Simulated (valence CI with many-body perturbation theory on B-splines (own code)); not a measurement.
# E1 transitions of Bk81+

Computed by configuration interaction combined with many-body perturbation theory (CI+MBPT): six valence electrons over a frozen Dirac-Fock core [Ne], radial functions for each j: 9 s, 9 p, 8 d, 6 f, 3 g, 1 h, with the one-electron correlation potential Σ1, the two-electron term Σ2, the three-electron term Σ3, Breit, model QED; selected CI, second order for the rest, scaled by the run's own slope (own B-spline code, finite nucleus).

No measured spectrum was set against this ion. As an estimate, large intervals hold to a few tenths of a per cent, small ones and those within an open d or f shell to about a per cent. Among the levels kept, up to 1400 cm⁻¹ of a level comes from second order outside the variational space, and about a tenth of that is noise between levels of different J, which matters for small intervals.

Lines 1 to 50 of 177 in falling wavelength, among levels below 148.69 Ry, chosen from the strongest by gf and those to the six lowest levels. Wavelengths and rates use the calculated energies. Electric multipoles are in the length gauge with retardation, E1 and E2 with the static RPA response of the core. Weak lines are less certain than strong ones. Lines between different terms over intervals too small for the method are left out, as are lines whose strength nearly cancels. The highest levels of a list are the least certain.

Levels are named by their leading jj configuration (3d3/2^4 stands for four electrons in 3d with j = 3/2), which in mixed levels can hold well under half, so a name can repeat and another be missing. Letters in brackets count levels of one name in rising energy.

```tsv
λ vac (nm)	Upper	Lower	A (s⁻¹)	log gf	Branch %
7.026	(3s 3p1/2^2 3p3/2^2 3d3/2) J=2 [a]	(3s^2 3p1/2 3p3/2^2 3d3/2) J=1 [d]	6.22e+08	-2.64	0.0
6.325	(3s 3p1/2^2 3p3/2^2 3d3/2) J=2 [a]	(3s^2 3p1/2 3p3/2^2 3d3/2) J=1 [c]	7.11e+08	-2.67	0.0
6.014	(3s 3p1/2^2 3p3/2^2 3d3/2) J=2 [a]	(3s^2 3p1/2 3p3/2^2 3d3/2) J=2 [c]	1.35e+09	-2.44	0.0
5.747	(3s 3p1/2^2 3p3/2^2 3d3/2) J=1 [b]	(3s^2 3p1/2 3p3/2^2 3d3/2) J=1 [d]	2.25e+09	-2.48	0.0
5.642	(3s 3p1/2^2 3p3/2^2 3d3/2) J=3 [a]	(3s^2 3p1/2 3p3/2^2 3d3/2) J=2 [c]	6.56e+09	-1.66	0.1
5.290	(3s 3p1/2^2 3p3/2^2 3d3/2) J=3 [a]	(3s^2 3p1/2 3p3/2^2 3d3/2) J=3 [b]	1.99e+09	-2.23	0.0
5.270	(3s 3p1/2^2 3p3/2^2 3d3/2) J=1 [b]	(3s^2 3p1/2 3p3/2^2 3d3/2) J=1 [c]	2.99e+09	-2.43	0.0
5.154	(3s 3p1/2^2 3p3/2^2 3d3/2) J=4	(3s^2 3p1/2 3p3/2^2 3d3/2) J=3 [b]	1.73e+10	-1.21	0.3
5.113	(3s 3p1/2^2 3p3/2^2 3d3/2) J=2 [b]	(3s^2 3p1/2 3p3/2^2 3d3/2) J=1 [d]	7.42e+09	-1.84	0.1
5.052	(3s 3p1/2^2 3p3/2^2 3d3/2) J=1 [b]	(3s^2 3p1/2 3p3/2^2 3d3/2) J=2 [c]	2.31e+09	-2.58	0.0
4.937	(3s 3p1/2^2 3p3/2^2 3d3/2) J=0	(3s^2 3p1/2 3p3/2^2 3d3/2) J=1 [c]	1.11e+10	-2.39	0.1
4.868	(3s 3p1/2^2 3p3/2^2 3d3/2) J=3 [a]	(3s^2 3p1/2 3p3/2^2 3d3/2) J=2 [b]	1.07e+09	-2.57	0.0
4.731	(3s 3p1/2^2 3p3/2^2 3d3/2) J=2 [b]	(3s^2 3p1/2 3p3/2^2 3d3/2) J=1 [c]	1.50e+10	-1.60	0.2
4.702	(3s 3p1/2^2 3p3/2^2 3d3/2) J=3 [b]	(3s^2 3p1/2 3p3/2^2 3d3/2) J=2 [c]	1.32e+09	-2.51	0.0
4.650	(3s^2 3p1/2 3p3/2 3d3/2^2) J=2	(3s^2 3p1/2 3p3/2^2 3d3/2) J=3 [b]	2.66e+09	-2.37	0.1
4.567	(3s 3p1/2^2 3p3/2^2 3d3/2) J=2 [a]	(3s^2 3p1/2 3p3/2^2 3d3/2) J=3 [a]	5.92e+09	-2.03	0.2
4.555	(3s 3p1/2^2 3p3/2^2 3d3/2) J=2 [b]	(3s^2 3p1/2 3p3/2^2 3d3/2) J=2 [c]	7.46e+09	-1.94	0.1
4.498	(3s 3p1/2^2 3p3/2^3) J=2	(3s^2 3p1/2 3p3/2^3) J=2	2.45e+10	-1.43	0.3
4.485	(3s 3p1/2^2 3p3/2^2 3d3/2) J=3 [a]	(3s^2 3p1/2 3p3/2^2 3d3/2) J=4	4.06e+09	-2.07	0.1
4.473	(3s 3p1/2^2 3p3/2^2 3d3/2) J=1 [a]	(3s^2 3p1/2 3p3/2^2 3d3/2) J=1 [b]	1.92e+10	-1.76	0.4
4.455	(3s 3p1/2^2 3p3/2^2 3d3/2) J=3 [b]	(3s^2 3p1/2 3p3/2^2 3d3/2) J=3 [b]	9.33e+09	-1.71	0.1
4.422	(3s 3p1/2^2 3p3/2^2 3d3/2) J=1 [b]	(3s^2 3p1/2 3p3/2^2 3d3/2) J=2 [b]	5.23e+09	-2.34	0.1
4.400	(3s 3p1/2^2 3p3/2^2 3d3/2) J=2 [a]	(3s^2 3p1/2 3p3/2^2 3d3/2) J=2 [a]	2.92e+10	-1.37	0.9
4.388	(3s 3p1/2^2 3p3/2^2 3d3/2) J=4	(3s^2 3p1/2 3p3/2^2 3d3/2) J=4	2.93e+10	-1.12	0.5
4.354	(3s 3p1/2^2 3p3/2^2 3d3/2) J=1 [a]	(3s^2 3p1/2 3p3/2^2 3d3/2) J=0	1.29e+10	-1.96	0.3
4.349	(3s 3p1/2^2 3p3/2^2 3d3/2) J=3 [a]	(3s^2 3p1/2 3p3/2^2 3d3/2) J=3 [a]	3.11e+10	-1.21	0.6
4.320	(3s^2 3p1/2 3p3/2 3d3/2^2) J=2	(3s^2 3p1/2 3p3/2^2 3d3/2) J=2 [b]	7.23e+09	-1.99	0.2
4.319	(3s 3p1/2^2 3p3/2^2 3d3/2) J=1 [a]	(3s^2 3p1/2 3p3/2^2 3d3/2) J=2 [a]	1.78e+10	-1.83	0.4
4.308	(3s 3p1/2^2 3p3/2^3) J=2	(3s^2 3p1/2 3p3/2^3) J=1	3.93e+10	-1.26	0.5
4.257	(3s 3p1/2^2 3p3/2^2 3d3/2) J=4	(3s^2 3p1/2 3p3/2^2 3d3/2) J=3 [a]	1.53e+10	-1.43	0.3
4.214	(3s^2 3p1/2 3p3/2^2 3d3/2) J=1 [a]	(3s^2 3p1/2 3p3/2^3) J=2	2.63e+10	-1.68	0.6
4.201	(3s 3p1/2^2 3p3/2^2 3d3/2) J=2 [a]	(3s^2 3p1/2 3p3/2^2 3d3/2) J=1 [a]	3.41e+10	-1.35	1.0
4.197	(3s 3p1/2^2 3p3/2^2 3d3/2) J=3 [a]	(3s^2 3p1/2 3p3/2^2 3d3/2) J=2 [a]	2.21e+10	-1.39	0.4
4.179	(3s 3p1/2^2 3p3/2^2 3d3/2) J=1 [c]	(3s^2 3p1/2 3p3/2^2 3d3/2) J=2 [b]	6.97e+10	-1.26	1.9
4.152	(3s 3p1/2^2 3p3/2^2 3d3/2) J=3 [b]	(3s^2 3p1/2 3p3/2^2 3d3/2) J=2 [b]	3.69e+09	-2.18	0.0
4.128	(3s 3p1/2^2 3p3/2^2 3d3/2) J=1 [a]	(3s^2 3p1/2 3p3/2^2 3d3/2) J=1 [a]	9.62e+09	-2.13	0.2
4.047	(3s^2 3p1/2 3p3/2^2 3d3/2) J=1 [a]	(3s^2 3p1/2 3p3/2^3) J=1	1.82e+10	-1.87	0.4
4.037	(3s 3p1/2^2 3p3/2^2 3d3/2) J=2 [b]	(3s^2 3p1/2 3p3/2^2 3d3/2) J=2 [b]	4.69e+10	-1.24	0.5
4.031	(3s^2 3p1/2 3p3/2^2 3d3/2) J=2 [a]	(3s^2 3p1/2 3p3/2^3) J=2	9.18e+09	-1.95	21.9
3.984	(3s 3p1/2^2 3p3/2^2 3d3/2) J=1 [b]	(3s^2 3p1/2 3p3/2^2 3d3/2) J=1 [b]	2.38e+10	-1.77	0.3
3.907	(3s^2 3p1/2 3p3/2 3d3/2^2) J=2	(3s^2 3p1/2 3p3/2^2 3d3/2) J=3 [a]	5.19e+10	-1.23	1.4
3.906	(3s^2 3p1/2 3p3/2^2 3d3/2) J=1 [b]	(3s^2 3p1/2 3p3/2^3) J=2	9.05e+10	-1.21	1.5
3.901	(3s^2 3p1/2 3p3/2 3d3/2^2) J=2	(3s^2 3p1/2 3p3/2^2 3d3/2) J=1 [b]	6.60e+09	-2.12	0.2
3.900	(3s^2 3p1/2 3p3/2^2 3d3/2) J=3 [a]	(3s^2 3p1/2 3p3/2^3) J=2	8.38e+09	-1.87	1.6
3.890	(3s 3p1/2^2 3p3/2^2 3d3/2) J=1 [b]	(3s^2 3p1/2 3p3/2^2 3d3/2) J=0	3.00e+10	-1.69	0.4
3.887	(3s 3p1/2^2 3p3/2^2 3d3/2) J=1 [a]	(3s 3p1/2^2 3p3/2^3) J=2	4.84e+10	-1.48	1.0
3.887	(3s^2 3p1/2^2 3d3/2 3d5/2) J=2	(3s^2 3p1/2^2 3p3/2 3d5/2) J=1	1.22e+10	-1.86	0.9
3.881	(3s^2 3p1/2^2 3p3/2 3d3/2) J=1	(3s^2 3p1/2^2 3p3/2^2) J=0	1.26e+10	-2.07	29.1
3.878	(3s^2 3p1/2 3p3/2^2 3d3/2) J=2 [a]	(3s^2 3p1/2 3p3/2^3) J=1	6.01e+09	-2.17	14.4
3.871	(3s 3p1/2^2 3p3/2^2 3d3/2) J=3 [b]	(3s^2 3p1/2 3p3/2^2 3d3/2) J=4	1.16e+11	-0.74	1.1
```

Time and hardware: the run behind this needed 7.6 min of wall time on one thread of Intel Xeon at 2.3 GHz. The host was shared with other jobs.
